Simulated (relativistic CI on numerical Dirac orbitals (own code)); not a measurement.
## Inner-shell lines of Pa56+

Calculated at this level of theory: Dirac-Coulomb-Breit CI, orbitals from a KLI potential per configuration, a model potential for QED, unscaled Slater integrals (own radial code, finite nucleus).

Configurations in the expansion (outside the closed core 2s2 2p6 3s2 3p6 3d10): 1s²4s²4p⁵, 1s4s²4p⁶, 1s4s²4p⁵5p, 1s²4s4p⁶, 1s4s4p⁶5p. Levels of other configurations are missing.

The table holds the strongest lines. The upper levels have an inner-shell vacancy. Auger decay, open to those above the ionisation limit, is not computed, and radiative decays to configurations outside the model are missing too. Absolute energies can be off by a few tenths of a per cent, so close lines can change order. LS names give the leading component, which can be well under half, for lower levels too. Brackets number the levels in order of energy.

```
  E (eV)                  Upper                 Lower   A (s⁻¹)  gA (s⁻¹)
111906.3     1s4s²4p⁶ ²S1/2 [4]  1s²4s²4p⁵ ²P°1/2 [2]  2.31e+15  4.63e+15
112193.1     1s4s²4p⁶ ²S1/2 [4]  1s²4s²4p⁵ ²P°3/2 [1]  5.00e+15  1.00e+16
113500.7   1s4s²4p⁵5p ²D5/2 [5]  1s²4s²4p⁵ ²P°3/2 [1]  6.70e+14  4.02e+15
113500.9   1s4s²4p⁵5p ⁴P3/2 [6]  1s²4s²4p⁵ ²P°3/2 [1]  4.11e+14  1.65e+15
113503.7  1s4s4p⁶5p ⁴P°3/2 [23]    1s²4s4p⁶ ²S1/2 [3]  6.61e+14  2.65e+15
113504.5   1s4s²4p⁵5p ²P1/2 [7]  1s²4s²4p⁵ ²P°3/2 [1]  7.14e+14  1.43e+15
113513.5  1s4s²4p⁵5p ²D3/2 [16]  1s²4s²4p⁵ ²P°1/2 [2]  6.67e+14  2.67e+15
113520.9  1s4s4p⁶5p ²P°1/2 [25]    1s²4s4p⁶ ²S1/2 [3]  4.54e+14  9.09e+14
113526.8  1s4s²4p⁵5p ⁴P1/2 [18]  1s²4s²4p⁵ ²P°1/2 [2]  6.24e+14  1.25e+15
113634.2  1s4s²4p⁵5p ²P3/2 [10]  1s²4s²4p⁵ ²P°3/2 [1]  6.09e+14  2.44e+15
113636.9  1s4s²4p⁵5p ²P1/2 [11]  1s²4s²4p⁵ ²P°3/2 [1]  1.05e+15  2.11e+15
113637.2  1s4s²4p⁵5p ⁴P5/2 [12]  1s²4s²4p⁵ ²P°3/2 [1]  9.07e+14  5.44e+15
113639.2  1s4s²4p⁵5p ²D5/2 [13]  1s²4s²4p⁵ ²P°3/2 [1]  6.13e+14  3.68e+15
113639.5  1s4s4p⁶5p ²P°3/2 [27]    1s²4s4p⁶ ²S1/2 [3]  1.00e+15  4.00e+15
113641.4  1s4s4p⁶5p ²P°1/2 [28]    1s²4s4p⁶ ²S1/2 [3]  1.52e+15  3.03e+15
113642.3  1s4s²4p⁵5p ²P3/2 [14]  1s²4s²4p⁵ ²P°3/2 [1]  9.44e+14  3.78e+15
113648.8  1s4s²4p⁵5p ²P3/2 [20]  1s²4s²4p⁵ ²P°1/2 [2]  6.06e+14  2.43e+15
113649.6  1s4s²4p⁵5p ²P1/2 [21]  1s²4s²4p⁵ ²P°1/2 [2]  1.53e+15  3.05e+15
113654.8  1s4s4p⁶5p ²P°3/2 [29]    1s²4s4p⁶ ²S1/2 [3]  5.34e+14  2.14e+15
113655.6  1s4s²4p⁵5p ²D3/2 [22]  1s²4s²4p⁵ ²P°1/2 [2]  9.18e+14  3.67e+15
```

The run behind this took 0.15 s of wall time on one thread (processor not recorded).
